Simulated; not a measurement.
Results of a calculation; reference values are marked as such.
Q: Am II, configuration [Rn] 5f7 7s1 (the NIST ground configuration). Level of theory: scalar-relativistic Kohn-Sham, PBE, spin-polarised, spherical densities, finite nucleus; open shells are filled with parallel spins first (spin-orbit coupling, left out, can overturn this in heavy ions); Fermi nuclear charge, rms radius 5.9048 fm (a radial shooting solver on a logarithmic mesh with Libxc functionals). Some entries of the table are withheld. Estimate them.

| orbital | occ. | eigenvalue (eV) | r(max) (bohr) | <1/r> (bohr^-1) |
|---|---|---|---|---|
| 1s up | 1 | -125405.2 | 0.007663 | 130.0 |
| 1s down | 1 | -125405.2 | 0.007663 | 130.0 |
| 2s up | 1 | -23745.63 | 0.04596 | 30.67 |
| 2s down | 1 | -23745.60 | 0.04596 | 30.67 |
| 2p up | 3 | -19514.92 | 0.03962 | 25.17 |
| 2p down | 3 | -19514.90 | 0.03962 | 25.17 |
| 3s up | 1 | -6061.377 | 0.1303 | 11.27 |
| 3s down | 1 | -6060.658 | 0.1303 | 11.28 |
| 3p up | 3 | -4895.401 | 0.1339 | 9.738 |
| 3p down | 3 | -4894.646 | 0.1338 | 9.739 |
| 3d up | 5 | -3929.773 | 0.1096 | 9.000 |
| 3d down | 5 | -3929.183 | 0.1096 | 9.000 |
| 4s up | 1 | -1576.605 | 0.2897 | 4.932 |
| 4s down | 1 | -1576.139 | 0.2897 | 4.931 |
| 4p up | 3 | -1195.964 | 0.3110 | 4.305 |
| 4p down | 3 | -1195.579 | 0.3111 | 4.304 |
| 4d up | 5 | -829.0082 | 0.3138 | 3.888 |
| 4d down | 5 | -828.5822 | 0.3138 | 3.888 |
| 4f up | 7 | -446.5048 | 0.2708 | 3.548 |
| 4f down | 7 | -445.8173 | 0.2709 | 3.548 |
| 5s up | 1 | -358.9494 | 0.5973 | 2.245 |
| 5s down | 1 | -356.6458 | 0.5963 | 2.253 |
| 5p up | 3 | -239.7264 | 0.6653 | 1.927 |
| 5p down | 3 | -236.6806 | 0.6637 | 1.935 |
| 5d up | 5 | -118.4783 | 0.7482 | 1.605 |
| 5d down | 5 | -114.7158 | 0.7452 | 1.614 |
| 6s up | 1 | -58.2397 | 1.264 | (1) |
| 6s down | 1 | -54.3935 | 1.269 | (2) |
| 6p up | 3 | -30.1638 | 1.523 | 0.7462 |
| 6p down | 3 | -27.1683 | 1.540 | 0.7301 |
| 5f up | 7 | (3) | 0.9588 | 1.021 |
| 7s up | 1 | -9.4626 | 3.216 | 0.3404 |
| 7s down | 0 | -7.9508 | 3.289 | 0.3352 |
| 5f down | 0 | (4) | 0.9565 | 0.9891 |

A: 
(1) 6s up <1/r> (bohr^-1): 0.9552
(2) 6s down <1/r> (bohr^-1): 0.9442
(3) 5f up eigenvalue (eV): -10.0256
(4) 5f down eigenvalue (eV): -6.2164

Time and hardware: the run behind this needed 0.45 s of wall time on one thread (processor not recorded).
